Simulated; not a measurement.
Initial-state core-level shifts of the fermium ion Fm+ when its valence configuration changes from [Rn] 5f12 7s1. All-electron calculation, scalar-relativistic Kohn-Sham, r2SCAN, spin-unpolarised, spherical densities, finite nucleus; meta-GGA in the generalised Kohn-Sham scheme; Fermi nuclear charge, rms radius 5.89 fm (estimated from 0.836 A^(1/3) + 0.57 fm). Program: a radial shooting solver on a logarithmic mesh with Libxc functionals. Shifts are changes of the shell-averaged eigenvalues in eV (positive: less bound); the change of the density at the nucleus, which sets a Mossbauer isomer shift, is in e/bohr^3, on a base of 1.368e+07.

| valence | 3d | 4d | 4f | 5s | density at nucleus |
|---|---|---|---|---|---|
| 5f11 6d1 7s1 | -6.193 | -6.170 | -6.199 | -6.102 | +208 |
| 5f10.5 6d1.5 7s1 | -9.379 | -9.332 | -9.378 | -9.208 | +319 |
| 5f10.5 6d0.5 7s1 7p1 | -12.557 | -12.507 | -12.549 | -12.388 | +353 |
| 5f12 7p1 | -1.753 | -1.755 | -1.754 | -1.762 | -318 |
| 5f11 7s2 | -7.516 | -7.491 | -7.515 | -7.428 | +612 |
| 5f9.5 6d0.5 7s1 7p2 | -22.689 | -22.550 | -22.630 | -22.255 | +650 |
| 5f12.5 7s0.5 | +3.389 | +3.389 | +3.399 | +3.382 | -239 |
| 5f11 7s1 7p1 | -9.281 | -9.256 | -9.281 | -9.198 | +238 |
| 5f10 7s1 7p2 | -19.213 | -19.118 | -19.176 | -18.920 | +526 |

Timing: 10 timed runs behind this took 0.15 to 0.18 s of wall time each (median 0.17 s), on one thread (processor not recorded).
